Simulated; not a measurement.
Lr1.125+, configuration [Xe] 4f14 5d10 5f14 6s1.875 6p6 7s2 (fractional occupations, a model configuration).

All-electron calculation, Dirac Kohn-Sham, PBEsol, spin-unpolarised, spherical densities, finite nucleus; Fermi nuclear charge, rms radius 5.95 fm (estimated from 0.836 A^(1/3) + 0.57 fm). Program: a radial shooting solver on a logarithmic mesh with Libxc functionals.

Energy parts (eV):
total: -1026338.96
kinetic: 1350516.08
electron-nucleus: -2736270.38
Hartree: 375343.44
exchange-correlation: -15928.11

Orbitals (lengths in bohr, moments of r in powers of bohr; <r^-3> diverges for s and p1/2):
\begin{tabular}{lrrrr}
orbital & occ. & eigenvalue (eV) & <r^-3> & small-component weight \\ \hline
1s1/2 & 2 & -153214.1 & - & 1.67e-01 \\
2s1/2 & 2 & -29939.35 & - & 4.03e-02 \\
2p1/2 & 2 & -29044.58 & - & 4.06e-02 \\
2p3/2 & 4 & -22218.01 & 53690 & 3.25e-02 \\
3s1/2 & 2 & -7825.012 & - & 1.40e-02 \\
3p1/2 & 2 & -7401.445 & - & 1.41e-02 \\
3p3/2 & 4 & -5782.948 & 14010 & 1.16e-02 \\
3d3/2 & 4 & -5116.805 & 2522 & 1.15e-02 \\
3d5/2 & 6 & -4813.343 & 1800 & 1.10e-02 \\
4s1/2 & 2 & -2124.846 & - & 5.32e-03 \\
4p1/2 & 2 & -1924.592 & - & 5.23e-03 \\
4p3/2 & 4 & -1479.356 & 3933 & 4.30e-03 \\
4d3/2 & 4 & -1164.108 & 681.1 & 4.08e-03 \\
4d5/2 & 6 & -1086.519 & 470.7 & 3.87e-03 \\
4f5/2 & 6 & -670.9824 & 123.9 & 3.53e-03 \\
4f7/2 & 8 & -649.0500 & 113.9 & 3.44e-03 \\
5s1/2 & 2 & -504.2115 & - & 1.89e-03 \\
5p1/2 & 2 & -419.5525 & - & 1.79e-03 \\
5p3/2 & 4 & -301.0213 & 1039 & 1.42e-03 \\
5d3/2 & 4 & -177.3128 & 155.9 & 1.19e-03 \\
5d5/2 & 6 & -159.9702 & 105.3 & 1.11e-03 \\
6s1/2 & 1.875 & -79.9397 & - & 4.64e-04 \\
6p1/2 & 2 & -54.0275 & - & 3.76e-04 \\
6p3/2 & 4 & -35.4037 & 149.0 & 2.52e-04 \\
5f5/2 & 6 & -22.7453 & 15.87 & 6.40e-04 \\
5f7/2 & 8 & -20.0794 & 14.07 & 6.05e-04 \\
7s1/2 & 2 & -12.5055 & - & 6.12e-05 \\
\end{tabular}

The highest occupied level is 7s1/2 at -12.506 eV. Summed over all electrons, <r^2> = 68.85 bohr^2, which gives a Langevin (diamagnetic) susceptibility term of -54.5 x 10^-6 cm^3/mol. The density falls to 0.001 e/bohr^3 at r = 4.52 bohr. The electron density at the nucleus is 1.572e+07 e/bohr^3.

The calculation behind this took 0.19 s of wall time on one thread (processor not recorded).
